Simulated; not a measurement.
Values are calculated unless marked as measured or tabulated.
Valence configurations of Cn (all share [Rn]). Code: a radial shooting solver on a logarithmic mesh with Libxc functionals. Model: scalar-relativistic Kohn-Sham, LDA (Slater exchange, Perdew-Wang correlation), spin-polarised, spherical densities, finite nucleus; open shells are filled with parallel spins first (spin-orbit coupling, left out, can overturn this in heavy ions); Fermi nuclear charge, rms radius 6.07 fm (estimated from 0.836 A^(1/3) + 0.57 fm). Energies are relative to 5f14 6d10 7s2; eigenvalues in eV for spin up.

| valence | E (eV) | moment (Bohr magnetons) | e(5f) | e(6d) | e(7p) | e(7s) |
|---|---|---|---|---|---|---|
| 5f14 6d10 7s2 | 0.000 | 0 | -72.722 | -8.331 | - | -9.550 |
| 5f14 6d9.5 7s2 7p0.5 | 3.865 | 1 | -75.063 | -10.316 | -1.896 | -11.058 |
| 5f14 6d10 7s1.5 7p0.5 | 4.271 | 1 | -74.111 | -9.715 | -1.865 | -10.801 |
| 5f14 6d9 7s2 7p1 | 8.140 | 2 | -77.279 | -12.150 | -2.595 | -12.399 |
| 5f14 6d10 7s1 7p1 | 8.540 | 2 | -75.308 | -10.909 | -2.520 | -11.868 |
| 5f14 6d10 7s0.5 7p1.5 | 13.288 | 2 | -76.472 | -11.913 | -3.011 | -12.664 |
| 5f14 6d8 7s2 7p2 | 17.899 | 4 | -81.557 | -15.599 | -3.782 | -14.814 |
| 5f14 6d10 7p2 | 18.185 | 2 | -77.579 | -12.854 | -3.454 | - |
| 5f13 6d9 7s2 7p2 | 87.408 | 4 | -88.634 | -16.599 | -3.782 | -15.003 |
| 5f12 6d10 7s2 7p2 | 161.95 | 4 | -95.751 | -17.591 | -3.781 | -15.175 |

A standard periodic table (an extrapolation for this element) lists [Rn] 5f14 6d10 7s2 as the ground configuration; this level of theory agrees among the configurations tried. The energies are those of spherical high-spin densities, not of single terms.

Timing: 10 timed runs behind this took 0.59 to 0.63 s of wall time each (median 0.61 s), on one thread (processor not recorded).
